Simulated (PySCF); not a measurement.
# Vertical ionisation of several complexes

Computed with PySCF 2.14.0, r2SCAN, def2-SVP on the ligands and scalar-relativistic core potentials on the metal (def2; Stuttgart 1997 for actinides; CRENBL for Ra), no spin-orbit coupling, vacuum. One electron is taken off at the relaxed geometry; the lower of the one or two spin states computed is given. Charges are Mulliken's.

```json
{"compound": "Pb(CCH)2", "state": "singlet", "point group": "C2v", "M–first ligand (Å)": "2.250", "ionisation energy (eV)": "9.04", "−ε(HOMO) (eV)": "6.51", "state after": "doublet", "change of charge on M (e)": "0.34", "spin on M after (e)": "0.12"}
{"compound": "BiI3", "state": "singlet", "point group": "C3v", "M–first ligand (Å)": "2.835", "ionisation energy (eV)": "9.05", "−ε(HOMO) (eV)": "6.76", "state after": "doublet", "change of charge on M (e)": "0.08", "spin on M after (e)": "-0.08"}
{"compound": "TaOF3", "state": "singlet", "point group": "C3v", "M–first ligand (Å)": "1.718", "ionisation energy (eV)": "12.47", "−ε(HOMO) (eV)": "8.97", "state after": "doublet", "change of charge on M (e)": "0.30", "spin on M after (e)": "-0.07"}
{"compound": "WO2(OH)2", "state": "singlet", "point group": "C2", "M–first ligand (Å)": "1.717", "ionisation energy (eV)": "10.88", "−ε(HOMO) (eV)": "7.57", "state after": "doublet", "change of charge on M (e)": "0.23", "spin on M after (e)": "-0.23"}
```

Q: What follows for compound HfCl4, state singlet, point group Td, M–first ligand (Å) 2.332?

A: ionisation energy (eV): 11.35, −ε(HOMO) (eV): 8.76, state after: doublet, change of charge on M (e): 0.12, spin on M after (e): -0.11.

One start shape was tried for each compound. Distances are means of the shortest metal–ligand contacts. Open shells may have lower solutions than those found. Not shown here to be minima: Pb(CCH)2, HfCl4, BiI3, TaOF3, WO2(OH)2.

Run times: 15 timed runs behind this (inputs of 4 to 7 atoms) took 3.2 s to 2.9 min of wall time each (median 21 s), on 2 threads of various AMD EPYC and Arm Neoverse processors. The hosts were shared with other jobs, which can slow a run.
